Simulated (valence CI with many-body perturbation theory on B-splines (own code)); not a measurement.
## Ra⁷³⁺: calculated level list

Computed by valence CI with perturbative core correlation (CI+MBPT): five valence electrons over a frozen Dirac-Fock core [Ne], radial functions for each j: 9 s, 9 p, 8 d, 6 f, 3 g, 1 h, with the one-electron correlation potential Σ1 (screened to all orders), the two-electron term Σ2, the three-electron term Σ3, Breit, model QED; selected single and double excitations, second order for the rest (own B-spline code, finite nucleus).

The last digits are not significant, and no measured levels were compared; by estimate large intervals hold to a few tenths of a per cent, small ones and those within an open d or f shell to about a per cent. Among the levels kept, up to 620 cm⁻¹ of a level comes from second order outside the variational space, and about a tenth of that is noise between levels of different J, which matters for small intervals.

Levels 1 to 45 of 53, with energies above the lowest level, (3s^2 3p1/2^2 3p3/2) J=3/2. "Leading %" is the weight of the configuration and term that name the level; weights of strongly mixed levels are sums over their largest components and can fall short. In the jj column 3d3/2^4 stands for four electrons in 3d with j = 3/2. Lifetimes count E1, E2, E3, M1 and M2 decay at the calculated energies, and are blank where another channel may lead or the interval is too uncertain; long ones can be off by a factor of two.

```tsv
No.	Configuration	Term	J	E (Ry)	Leading %	Lifetime	Second component	Leading jj
1	3s2 3p3	2P°	3/2	0.00	49		27 % 3s2 3p3 2D°	3s^2 3p1/2^2 3p3/2 (100 %)
2	3s2 3p2 3d	2D	3/2	21.13	43	50.2 ps	33 % 3s2 3p2 3d 4F	3s^2 3p1/2^2 3d3/2 (100 %)
3	3s2 3p2 3d	2D	5/2	35.73	35	1.56 ps	19 % 3s2 3p2 3d 4D	3s^2 3p1/2^2 3d5/2 (99 %)
4	3s2 3p3	4S°	3/2	59.60	55	202 ps	44 % 3s2 3p3 2D°	3s^2 3p1/2 3p3/2^2 (100 %)
5	3s2 3p3	2D°	5/2	60.62	99	329 ps		3s^2 3p1/2 3p3/2^2 (99 %)
6	3s2 3p3	2P°	1/2	62.06	99	345 ps		3s^2 3p1/2 3p3/2^2 (99 %)
7	3s 3p4	4P	5/2	76.71	65	679 fs	29 % 3s 3p4 2D	3s 3p1/2^2 3p3/2^2 (94 %)
8	3s 3p4	2P	3/2	79.10	29	365 fs	19 % 3s 3p4 2D	3s 3p1/2^2 3p3/2^2 (56 %)
9	3s 3p4	2S	1/2	79.55	52	380 fs	20 % 3s 3p4 4P	3s 3p1/2^2 3p3/2^2 (80 %)
10	3s2 3p2 3d	4F	5/2	80.41	47	62.1 ps	43 % 3s2 3p2 3d 2F	3s^2 3p1/2 3p3/2 3d3/2 (98 %)
11	3s2 3p2 3d	4D	1/2	80.77	77	42.5 ps	14 % 3s2 3p2 3d 2P	3s^2 3p1/2 3p3/2 3d3/2 (97 %)
12	3s2 3p2 3d	4F	3/2	80.87	28	688 fs	27 % 3s2 3p2 3d 4D	3s^2 3p1/2 3p3/2 3d3/2 (86 %)
13	3s2 3p2 3d	2G	7/2	81.50	56	281 ps	25 % 3s2 3p2 3d 2F	3s^2 3p1/2 3p3/2 3d3/2 (99 %)
14	3s2 3p2 3d	2D	5/2	84.36	37	74.3 fs	25 % 3s2 3p2 3d 2F	3s^2 3p1/2 3p3/2 3d3/2 (95 %)
15	3s2 3p2 3d	2P	1/2	85.51	34	51.9 fs	28 % 3s2 3p2 3d 4P	3s^2 3p1/2 3p3/2 3d3/2 (84 %)
16	3s2 3p2 3d	2D	3/2	85.75	25	34.9 fs	20 % 3s2 3p2 3d 4P	3s^2 3p1/2 3p3/2 3d3/2 (70 %)
17	3s2 3p2 3d	4D	7/2	93.75	48	189 ps	37 % 3s2 3p2 3d 4F	3s^2 3p1/2 3p3/2 3d5/2 (100 %)
18	3s2 3p2 3d	2G	9/2	94.89	64	6.96 ns	35 % 3s2 3p2 3d 4F	3s^2 3p1/2 3p3/2 3d5/2 (100 %)
19	3s2 3p2 3d	2P	3/2	95.01	47	1.78 ps	23 % 3s2 3p2 3d 4P	3s^2 3p1/2 3p3/2 3d5/2 (99 %)
20	3s2 3p2 3d	2F	5/2	95.32	40	2.18 ps	23 % 3s2 3p2 3d 2D	3s^2 3p1/2 3p3/2 3d5/2 (99 %)
21	3s2 3p2 3d	2D	5/2	96.88	40	654 fs	39 % 3s2 3p2 3d 4P	3s^2 3p1/2 3p3/2 3d5/2 (97 %)
22	3s2 3p2 3d	2F	7/2	97.17	67	860 fs	17 % 3s2 3p2 3d 4F	3s^2 3p1/2 3p3/2 3d5/2 (99 %)
23	3s 3p3 3d	4D°	5/2	97.52	29	11.1 ps	17 % 3s 3p3 3d 6D°	3s 3p1/2^2 3p3/2 3d3/2 (97 %)
24	3s 3p3 3d	4D°	3/2	97.69	28	3.04 ps	20 % 3s 3p3 3d 6D°	3s 3p1/2^2 3p3/2 3d3/2 (97 %)
25	3s 3p3 3d	4P°	1/2	97.95	47	10.7 ps	25 % 3s 3p3 3d 6D°	3s 3p1/2^2 3p3/2 3d3/2 (98 %)
26	3s2 3p2 3d	2D	3/2	97.97	60	1.18 ps	23 % 3s2 3p2 3d 2P	3s^2 3p1/2 3p3/2 3d5/2 (99 %)
27	3s2 3p2 3d	2P	1/2	98.27	55	870 fs	38 % 3s2 3p2 3d 2S	3s^2 3p1/2 3p3/2 3d5/2 (98 %)
28	3s 3p3 3d	2F°	7/2	98.56	26	9.95 ps	22 % 3s 3p3 3d 4F°	3s 3p1/2^2 3p3/2 3d3/2 (97 %)
29	3s 3p3 3d	2D°	3/2	100.10	20	408 fs	12 % 3s 3p3 3d 4D°	3s 3p1/2^2 3p3/2 3d3/2 (82 %)
30	3s2 3p 3d2	4G°	5/2	100.78	20	313 fs	17 % 3s 3p3 3d 2F°	3s 3p1/2^2 3p3/2 3d3/2 (60 %)
31	3s 3p3 3d	4D°	1/2	101.39	39	185 fs	26 % 3s 3p3 3d 2P°	3s 3p1/2^2 3p3/2 3d3/2 (84 %)
32	3s2 3p 3d2	4G°	5/2	103.18	31	81.7 fs	22 % 3s2 3p 3d2 2F°	3s^2 3p1/2 3d3/2^2 (60 %)
33	3s2 3p 3d2	2P°	1/2	107.02	40	54.8 fs	32 % 3s2 3p 3d2 4D°	3s^2 3p1/2 3d3/2^2 (84 %)
34	3s2 3p 3d2	2D°	3/2	107.43	35	34.5 fs	27 % 3s2 3p 3d2 4F°	3s^2 3p1/2 3d3/2^2 (82 %)
35	3s 3p3 3d	4F°	9/2	110.81	51	15.6 ps	26 % 3s 3p3 3d 6D°	3s 3p1/2^2 3p3/2 3d5/2 (99 %)
36	3s 3p3 3d	4D°	5/2	112.43	29	695 fs	20 % 3s 3p3 3d 4P°	3s 3p1/2^2 3p3/2 3d5/2 (97 %)
37	3s 3p3 3d	4D°	7/2	113.04	33	1.07 ps	20 % 3s 3p3 3d 2F°	3s 3p1/2^2 3p3/2 3d5/2 (94 %)
38	3s 3p3 3d	2D°	3/2	113.41	35	700 fs	17 % 3s 3p3 3d 4D°	3s 3p1/2^2 3p3/2 3d5/2 (93 %)
39	3s 3p3 3d	2F°	7/2	114.45	26	214 fs	17 % 3s 3p3 3d 4D°	3s 3p1/2^2 3p3/2 3d5/2 (84 %)
40	3s 3p3 3d	2P°	1/2	115.49	47	1.16 ps	30 % 3s 3p3 3d 4D°	3s 3p1/2^2 3p3/2 3d5/2 (96 %)
41	3s 3p3 3d	2D°	5/2	115.67	16	391 fs	12 % 3s2 3p 3d2 4F°	3s 3p1/2^2 3p3/2 3d5/2 (68 %)
42	3s 3p3 3d	2P°	3/2	115.94	26	265 fs	11 % 3s 3p3 3d 4P°	3s 3p1/2^2 3p3/2 3d5/2 (81 %)
43	3s2 3p 3d2	4G°	7/2	116.36	51	983 fs	15 % 3s2 3p 3d2 2G°	3s^2 3p1/2 3d3/2 3d5/2 (96 %)
44	3s2 3p 3d2	2D°	5/2	116.77	23	623 fs	19 % 3s2 3p 3d2 4G°	3s^2 3p1/2 3d3/2 3d5/2 (89 %)
45	3s2 3p 3d2	4D°	3/2	117.29	42	900 fs	19 % 3s2 3p 3d2 2D°	3s^2 3p1/2 3d3/2 3d5/2 (97 %)
```

The ionisation energy to 3s2 3p2 3P_0 of the next ion comes out as 9198.3 eV (NIST: 9200 ± 90 eV (theoretical)). All 53 levels together are meant to be complete up to 122.27 Ry.

The run behind this took 5.6 min (wall time) on one thread of AMD EPYC 7R43 (Zen 3). The host was shared with other jobs, which can slow a run.
